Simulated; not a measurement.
Reaction (ligand exchange at the Hf–N bond): `CC[C@@]12[C@H]3[C@H]4[C@H]5[C@@H]1[Hf]4532([CH3])([Cl])[N](C)C` + CH₃OH → `CC[C@@]12[C@H]3[C@H]4[C@H]5[C@@H]1[Hf]4532([CH3])([Cl])[O]C` + `CNC`

Isolated molecules relaxed with PBE0-D4/def2-TZVP; ΔE leaves out vibrations. CBS: MP2 limit from def2 TZ/QZ plus the TZ coupled-cluster correction, frozen cores. This one scheme is used for every species. def2 core potentials past Kr. For Hf outer-core shells are correlated without core-valence functions, which leaves a few kJ/mol of doubt a bond. Each species was taken in one conformer, which may not be the lowest.

| species | MP2/def2-TZVPP energy (Eh) |
| --- | --- |
| `CC[C@@]12[C@H]3[C@H]4[C@H]5[C@@H]1[Hf]4532([CH3])([Cl])[N](C)C` | -953.35245 |
| CH₃OH | -115.52185 |
| `CC[C@@]12[C@H]3[C@H]4[C@H]5[C@@H]1[Hf]4532([CH3])([Cl])[O]C` | -934.02914 |
| `CNC` | -134.87265 |

Problem. Work out ΔE.

Solution. ΔE = (-934.02914) + (-134.87265) − (-953.35245) − (-115.52185) = -0.02749 Eh = -72.2 kJ/mol. CCSD(T)/CBS gives -77.2 kJ/mol.

Largest T1 diagnostic among the species: 0.012.

The D4 term adds +9.5 kJ/mol with B3LYP and +5.8 kJ/mol with PBE0; it sums over pairs of atoms, weighted by their polarisabilities, and B3LYP, whose exchange is more repulsive, gets the larger term. In def2-TZVPP, CCSD(T) changes the Hartree–Fock value by +26.4 kJ/mol (the triples alone add +4.3 kJ/mol) and MP2 changes it by +31.1 kJ/mol.

B3LYP here is the variant with VWN-RPA as its local correlation; programs differ in this.

Wall-clock times of runs on species here (6 to 31 atoms): PBE0-D4/def2-TZVPP single point (4 runs), 1.2 to 2.4 s each on 2 to 11 threads, plus one NVIDIA H100 GPU for 2 of the runs; CCSD(T)/def2-TZVPP single point (4 runs), 6.5 s to 5 min each on 2 to 11 threads, plus one NVIDIA H100 GPU for 2 of the runs. The processor was AMD EPYC 7R13 (where recorded). Some hosts were shared, so the times are rough. The program was a development build.
